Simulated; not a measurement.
Calculated with an electronic-structure code (gas phase, PBE0-D4/def2-TZVP geometries, no zero-point term in ΔE). CCSD(T)/CBS adds triple-zeta CCSD(T) − MP2 to the extrapolated MP2 energy (def2 sets, frozen cores). Double bonds are as drawn, so ΔE can hold a change between cis and trans. Functionals use def2-TZVPP. One conformer a species, not always the lowest.

Reaction (redistribution): `O/C=N/[SiH2]Cl` + `[NH2][AlH][CH2][SiH3]` → `[NH2][AlH][CH2][SiH2]Cl` + `O/C=N/[SiH3]`

`O/C=N/[SiH2]Cl`:

Z-matrix (Å, degrees):
```
Si
Cl 1 2.069
N 1 1.707 2 112.5
H 1 1.478 2 107.2 3 -120.2
H 1 1.478 2 107.2 3 120.2
C 3 1.256 1 128.3 2 -0.0
O 6 1.331 3 123.3 1 -180.0
H 6 1.094 3 126.4 1 -0.0
H 7 0.969 6 107.1 3 0.0
```

`[NH2][AlH][CH2][SiH3]`:

Z-matrix (Å, degrees):
```
C
Al 1 1.952
Si 1 1.861 2 113.9
H 1 1.097 2 108.5 3 -120.4
H 1 1.095 2 109.6 3 123.2
N 2 1.767 1 118.2 3 47.6
H 2 1.585 1 124.0 3 -132.1
H 3 1.490 1 113.2 2 179.1
H 3 1.490 1 110.2 2 -60.5
H 3 1.490 1 110.6 2 58.3
H 6 1.007 2 125.1 1 -1.6
H 6 1.007 2 124.7 1 179.6
```

`[NH2][AlH][CH2][SiH2]Cl`:

Cartesian coordinates in Å:
```
N -0.197 0.042 2.181
Al 0.836 -0.758 0.998
C 0.335 -0.730 -0.896
Si -0.415 0.828 -1.533
Cl -2.197 1.203 -0.541
H -1.049 0.530 1.953
H -0.021 0.076 3.172
H 2.152 -1.477 1.507
H -0.371 -1.549 -1.083
H 1.230 -0.948 -1.494
H 0.465 2.000 -1.291
H -0.767 0.784 -2.975
```

`O/C=N/[SiH3]`:

Cartesian coordinates in Å:
```
O -0.947 0.395 2.218
C -0.728 0.048 0.947
N 0.358 0.253 0.354
Si 0.685 -0.178 -1.287
H -0.131 0.808 2.537
H -1.625 -0.427 0.534
H -0.488 -0.837 -1.937
H 1.034 1.048 -2.047
H 1.841 -1.110 -1.319
```

```tsv
level	ΔE (kJ/mol)
PBE-D4	5.4
PBE0-D4	5.3
ωB97M-V	4.6
r2SCAN	6.2
MP2/def2-TZVPP	3.5
CCSD/def2-TZVPP	4.3
HF/def2-QZVPP	6.4
CCSD/CBS(def2)	4.3
```

What does CCSD(T)/CBS give? (Estimate.)

Computed: +4.1 kJ/mol. The listed levels differ from it by 1.3, 1.2, 0.5, 2.1, -0.6, 0.2, 2.3, 0.2 kJ/mol.

Largest T1 diagnostic among the species: 0.014.

CCSD(T)/CBS has its own doubt, a few kJ/mol and more with outer-core shells, so smaller differences from it don't rank the levels.

Wall-clock times of runs on species here (9 to 12 atoms): PBE-D4/def2-TZVPP single point (4 runs), 1.7 to 3.1 s each; PBE0-D4/def2-TZVPP single point (4 runs), 2.3 to 3.6 s each; wB97M-V/def2-TZVPP single point (4 runs), 7.5 to 13 s each; MP2/def2-QZVPP single point (4 runs), 13 to 29 s each; CCSD(T)/def2-TZVPP single point (4 runs), 58 s to 2 min each; PBE0-D4/def2-TZVP vibrational analysis (2 runs), 2.1 to 2.4 min each. They ran on 2 to 4 threads of various AMD EPYC, Arm Neoverse and Intel Xeon processors. The hosts were shared with other jobs. The program was a development build.
